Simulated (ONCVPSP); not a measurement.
# Ta ONCV: all-electron and pseudo phase curves

```json
{
 "Element": "tantalum (Ta)",
 "Generator": "ONCVPSP 4.0.1",
 "Type": "optimised norm-conserving Vanderbilt (ONCV)",
 "Functional": "BLYP",
 "Relativity": "scalar-relativistic",
 "Frozen core": "[Kr] 4d10",
 "Valence charge": "27",
 "Reference configuration": "4f14 5s2 5p6 5d3 6s2",
 "Partial waves": "5s+6s: rc 1.95 bohr, ncon 4, nbas 7, qcut 6 1/bohr, 2 projectors; 5p: rc 1.65 bohr, ncon 4, nbas 7, qcut 9.8 1/bohr, 2 projectors, debl 0.8 Ha; 5d: rc 1.90 bohr, ncon 3, nbas 6, qcut 5.9 1/bohr, 2 projectors, debl 3.2 Ha; 4f: rc 1.00 bohr, ncon 3, nbas 7, qcut 20.6 1/bohr, 3 projectors, debl 2.9 Ha",
 "Local potential": "polynomial inside 0.85 bohr (lpopt 5, dvloc0 6 Ha)",
 "Core correction": "Teter function, fcfact 3.75, rcfact 1.35"
}
```

In the p channel the program set the typed energies aside and used -1.441, 0.250 Ha.

The phase is arctan(r·R′/R) of the radial function R(r), unwrapped; energies in Ha, scanned from -4 to 5 Ha. A pole is an energy at which the radial function vanishes at the test radius. The pseudo phase is shifted by a multiple of π to meet the all-electron one at the reference energy, and phase errors are pseudo minus all-electron; the curves can meet again beyond the range given. Levels narrower than the energy grid can be missing from the lists of poles. Where the grid stepped over a known ghost or core level, its pole and its step of π were put in at the level’s energy.

Task: For each channel, where are the poles, and over which energies does the pseudopotential scatter like the atom?

Result:

```tsv
channel	radius (bohr)	reference energy (Ha)	poles, all-electron	poles, pseudo	unbroken range about the reference energy with phases within 0.05 rad	phase error 1 Ha above the reference energy (rad)
s	1.98	-0.20	-2.50, 4.04	-3.19, -2.50, 4.01	above -3.2	+0.000
p	1.67	-1.44	-0.36	-0.36	the whole range	-0.000
d	1.93	-0.13	1.14	1.14	the whole range	-0.000
f	1.01	-0.90	0.18	0.18	the whole range	-0.000
```

Note: ghosts flagged at negative energy: s at -86.8 eV; GHOST(+) flagged for p at 225.4 eV. A true bound ghost makes a file unfit for plane-wave use.

Phases in the f channel:

| E (Ha) | all-electron | pseudo |
| --- | --- | --- |
| -3.98 | 0.980 | 0.980 |
| -3.74 | 0.936 | 0.936 |
| -3.50 | 0.884 | 0.884 |
| -3.26 | 0.818 | 0.818 |
| -3.02 | 0.733 | 0.733 |
| -2.78 | 0.621 | 0.621 |
| -2.54 | 0.470 | 0.470 |
| -2.30 | 0.265 | 0.265 |
| -2.06 | -0.002 | -0.002 |
| -1.82 | -0.316 | -0.316 |
| -1.58 | -0.626 | -0.626 |
| -1.34 | -0.886 | -0.886 |
| -1.10 | -1.084 | -1.084 |
| -0.86 | -1.231 | -1.231 |
| -0.62 | -1.342 | -1.342 |
| -0.38 | -1.427 | -1.427 |
| -0.14 | -1.496 | -1.496 |
| 0.10 | -1.553 | -1.553 |
| 0.34 | -1.601 | -1.601 |
| 0.58 | -1.644 | -1.644 |
| 0.82 | -1.682 | -1.682 |
| 1.06 | -1.717 | -1.717 |
| 1.30 | -1.750 | -1.750 |
| 1.54 | -1.782 | -1.782 |
| 1.78 | -1.813 | -1.813 |
| 2.02 | -1.844 | -1.844 |
| 2.26 | -1.876 | -1.876 |
| 2.50 | -1.909 | -1.909 |
| 2.74 | -1.943 | -1.943 |
| 2.98 | -1.980 | -1.980 |
| 3.22 | -2.020 | -2.020 |
| 3.46 | -2.063 | -2.063 |
| 3.70 | -2.111 | -2.111 |
| 3.94 | -2.165 | -2.165 |
| 4.18 | -2.226 | -2.225 |
| 4.42 | -2.295 | -2.295 |
| 4.66 | -2.375 | -2.375 |
| 4.90 | -2.467 | -2.467 |

The ONCVPSP run behind this took 7.7 s of wall time on one thread (processor not recorded).
